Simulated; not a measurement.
Calculated with an electronic-structure code (gas phase, PBE0-D4/def2-TZVP geometries, no zero-point term in ΔE). CCSD(T)/CBS adds triple-zeta CCSD(T) − MP2 to the extrapolated MP2 energy (def2 sets, frozen cores). This one scheme is used for every species. DFT in def2-TZVPP. For Ge outer-core shells are correlated without core-valence functions, which leaves a few kJ/mol of doubt a bond. Scalar relativity is left out up to krypton.

Consider the formal exchange of groups at a Ge–C bond: `S=[CH][GeH3]` + `F[SiH]1CS1` → `F[Si@H]1S[C@@H]1[GeH3]` + `C=S`.

```
                 species  PBE0 energy (Eh)
          `S=[CH][GeH3]`       -2515.23386
            `F[SiH]1CS1`        -827.18319
`F[Si@H]1S[C@@H]1[GeH3]`       -2905.12009
                   `C=S`        -437.29811
```

(1) Work out ΔE.

Largest T1 diagnostic among the species: 0.016.

Answers

(1) ΔE = (-2905.12009) + (-437.29811) − (-2515.23386) − (-827.18319) = -0.00115 Eh = -3.0 kJ/mol. CCSD(T)/CBS gives -10.2 kJ/mol.

The D4 term adds −5.0 kJ/mol with B3LYP and −2.9 kJ/mol with PBE0; it sums over pairs of atoms, weighted by their polarisabilities, and B3LYP, whose exchange is more repulsive, gets the larger term. In def2-TZVPP, CCSD(T) changes the Hartree–Fock value by −4.9 kJ/mol (the triples alone add −0.6 kJ/mol) and MP2 changes it by −6.5 kJ/mol.

B3LYP here is the variant with VWN-RPA as its local correlation; programs differ in this.

Wall times of runs on species here (4 to 10 atoms): PBE0-D4/def2-TZVPP single point (4 runs), 0.6 to 4.3 s each on 2 to 4 threads; PBE0-D4/def2-TZVP vibrational analysis (3 runs), 12 s to 1.7 min each on 2 threads. They ran on various Arm Neoverse and Intel Xeon processors. The hosts were shared, so the times are rough. The program was a development build.
